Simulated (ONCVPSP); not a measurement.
# Scattering properties, ONCV potential for thorium

Th (Z = 90), optimised norm-conserving Vanderbilt (ONCV), made with ONCVPSP 4.0.1 (Wu-Cohen, scalar-relativistic). Core [Xe] 4f14 5d10, reference 6s2 6p6 6d2 7s1.5 7p0.5. Waves: 6s+7s: rc 2.70 bohr, ncon 4, nbas 7, qcut 3.5 1/bohr, 2 projectors; 6p+7p: rc 3.50 bohr, ncon 3, nbas 7, qcut 3.3 1/bohr, 2 projectors; 6d: rc 3.05 bohr, ncon 4, nbas 7, qcut 3.3 1/bohr, 2 projectors, debl 2.6 Ha; f scattering state at 0.26 Ha: rc 3.60 bohr, ncon 4, nbas 8, qcut 3.1 1/bohr, 1 projector. Local part: polynomial inside 2.40 bohr (lpopt 3, dvloc0 -1 Ha). Core correction: polynomial model core, fcfact 0.5.

In the f channel the program set the typed energies aside and used -0.164 Ha.

The phase is arctan(r·R′/R) of the radial function R(r), unwrapped; energies in Ha, scanned from -3 to 5 Ha. A pole is an energy at which the radial function vanishes at the test radius. The pseudo phase is shifted by a multiple of π to meet the all-electron one at the reference energy, and phase errors are pseudo minus all-electron; the curves can meet again beyond the range given. Levels narrower than the energy grid can be missing from the lists of poles.

Task: For each channel, where are the poles, and over which energies does the pseudopotential scatter like the atom?

Result:

```
channel  radius (bohr)  reference energy (Ha)  poles, all-electron      poles, pseudo  unbroken range about the reference energy with phases within 0.05 rad  phase error 1 Ha above the reference energy (rad)
      s           2.73                  -0.18          -1.62, 2.03  -1.62, 1.81, 3.33                                                              below 2.1                                             -0.005
      p           3.56                  -0.06    -0.84, 1.18, 4.14  -0.84, 1.17, 3.51                                                              below 2.0                                             -0.001
      d           3.10                  -0.13           0.35, 3.25         0.35, 3.23                                                              below 4.3                                             -0.003
      f           3.64                  -0.16    -0.14, 1.24, 3.43  -0.14, 2.31, 4.29                                                            -0.2 to 0.0                                             +0.520
```

Phases in the f channel:

```json
{"E (Ha)": "-2.98", "all-electron": "1.447", "pseudo": "1.446"}
{"E (Ha)": "-2.76", "all-electron": "1.442", "pseudo": "1.441"}
{"E (Ha)": "-2.54", "all-electron": "1.436", "pseudo": "1.435"}
{"E (Ha)": "-2.32", "all-electron": "1.429", "pseudo": "1.428"}
{"E (Ha)": "-2.10", "all-electron": "1.421", "pseudo": "1.420"}
{"E (Ha)": "-1.88", "all-electron": "1.412", "pseudo": "1.411"}
{"E (Ha)": "-1.66", "all-electron": "1.401", "pseudo": "1.399"}
{"E (Ha)": "-1.44", "all-electron": "1.387", "pseudo": "1.386"}
{"E (Ha)": "-1.22", "all-electron": "1.370", "pseudo": "1.369"}
{"E (Ha)": "-1.00", "all-electron": "1.347", "pseudo": "1.346"}
{"E (Ha)": "-0.78", "all-electron": "1.313", "pseudo": "1.315"}
{"E (Ha)": "-0.56", "all-electron": "1.258", "pseudo": "1.264"}
{"E (Ha)": "-0.34", "all-electron": "1.117", "pseudo": "1.139"}
{"E (Ha)": "-0.12", "all-electron": "-1.667", "pseudo": "-1.653"}
{"E (Ha)": "0.10", "all-electron": "-2.085", "pseudo": "-1.970"}
{"E (Ha)": "0.32", "all-electron": "-2.819", "pseudo": "-2.236"}
{"E (Ha)": "0.54", "all-electron": "-4.072", "pseudo": "-2.859"}
{"E (Ha)": "0.76", "all-electron": "-4.465", "pseudo": "-3.801"}
{"E (Ha)": "0.98", "all-electron": "-4.613", "pseudo": "-4.252"}
{"E (Ha)": "1.20", "all-electron": "-4.701", "pseudo": "-4.438"}
{"E (Ha)": "1.42", "all-electron": "-4.774", "pseudo": "-4.535"}
{"E (Ha)": "1.64", "all-electron": "-4.864", "pseudo": "-4.596"}
{"E (Ha)": "1.86", "all-electron": "-5.044", "pseudo": "-4.641"}
{"E (Ha)": "2.08", "all-electron": "-5.923", "pseudo": "-4.677"}
{"E (Ha)": "2.30", "all-electron": "-7.387", "pseudo": "-4.711"}
{"E (Ha)": "2.52", "all-electron": "-7.644", "pseudo": "-4.752"}
{"E (Ha)": "2.74", "all-electron": "-7.735", "pseudo": "-4.821"}
{"E (Ha)": "2.96", "all-electron": "-7.786", "pseudo": "-5.085"}
{"E (Ha)": "3.18", "all-electron": "-7.821", "pseudo": "-7.436"}
{"E (Ha)": "3.40", "all-electron": "-7.850", "pseudo": "-7.715"}
{"E (Ha)": "3.62", "all-electron": "-7.878", "pseudo": "-7.781"}
{"E (Ha)": "3.84", "all-electron": "-7.908", "pseudo": "-7.814"}
{"E (Ha)": "4.06", "all-electron": "-7.946", "pseudo": "-7.836"}
{"E (Ha)": "4.28", "all-electron": "-8.007", "pseudo": "-7.853"}
{"E (Ha)": "4.50", "all-electron": "-8.140", "pseudo": "-7.868"}
{"E (Ha)": "4.72", "all-electron": "-8.767", "pseudo": "-7.883"}
{"E (Ha)": "4.94", "all-electron": "-10.470", "pseudo": "-7.897"}
```

The ONCVPSP run behind this took 4.9 s (wall time) on one thread (processor not recorded).
